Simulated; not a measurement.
Consider the ligand exchange at the Si–C bond: `C=C(F)[SiH3]` + `[OH][In]([OH])[OH]` → `[OH][In]([OH])[O][SiH3]` + `C=CF`.

Gas-phase electronic energies from the program, PBE0-D4/def2-TZVP geometries. CCSD(T)/CBS is the MP2 limit (def2-TZVPP, def2-QZVPP) plus CCSD(T) − MP2 in def2-TZVPP, frozen cores. Functionals use def2-TZVPP. B3LYP here is the variant with VWN-RPA as its local correlation; programs differ in this. Elements past krypton have def2 core potentials. For In outer-core shells are correlated without core-valence functions, which leaves a few kJ/mol of doubt a bond. One conformer a species, not always the lowest.

Is it downhill or uphill in electronic energy at CCSD(T)/CBS, and by how much? (Estimate.)

The calculation gave: Downhill: ΔE = -107.0 kJ/mol.

What do these levels give: PBE-D4, r2SCAN0-D4, CAM-B3LYP-D4, ωB97M-V, PBE, B3LYP, r2SCAN0, BHLYP, CCSD(T)/def2-SVP, HF/def2-TZVPP, HF/def2-QZVPP, HF/CBS(def2)? (Best estimate.)

Computed: PBE-D4 -87.8, r2SCAN0-D4 -107.3, CAM-B3LYP-D4 -107.5, ωB97M-V -103.4, PBE -88.0, B3LYP -103.2, r2SCAN0 -107.1, BHLYP -114.1, CCSD(T)/def2-SVP -107.6, HF/def2-TZVPP -127.8, HF/def2-QZVPP -129.8, HF/CBS(def2) -130.1 kJ/mol.

What do rigid-rotor, harmonic-oscillator terms from PBE0-D4/def2-TZVP frequencies (298.15 K, 1 bar) make of the CCSD(T)/CBS value? (An estimate is asked.)

Computed: ΔZPE = +2.5 kJ/mol, ΔH = -103.8 kJ/mol, ΔS = 22 J/(mol·K), ΔG = -110.4 kJ/mol. Modes under 50 cm⁻¹ make the entropy rough.

Largest T1 diagnostic among the species: 0.017.

From BLYP to BHLYP (50 % exact exchange), in def2-TZVPP and without D4, ΔE moves by −18.2 kJ/mol. Leaving LDA and LC-ωPBE aside and taking each functional with its dispersion term where it has one, the values, not all of them listed here, spread over 30.3 kJ/mol, from BHLYP-D4 to revPBE-D4.

Wall times of runs on species here (6 to 10 atoms): revPBE-D4/def2-TZVPP single point (4 runs), 0.9 to 2.6 s each; LC-wPBE/def2-TZVPP single point (3 runs), 2.1 to 3.4 s each; B3LYP-D4/def2-TZVPP single point (4 runs), 1.4 to 5.5 s each; B97M-V/def2-TZVPP single point (4 runs), 3.7 to 10 s each; MP2/def2-QZVPP single point (3 runs), 5.5 to 23 s each; PBE0-D4/def2-TZVP vibrational analysis (4 runs), 30 s to 4.6 min each. They ran on 2 to 4 threads of Arm Neoverse V1 or Arm Neoverse V2 (where recorded). Some hosts were shared with other jobs. The program was a development build.
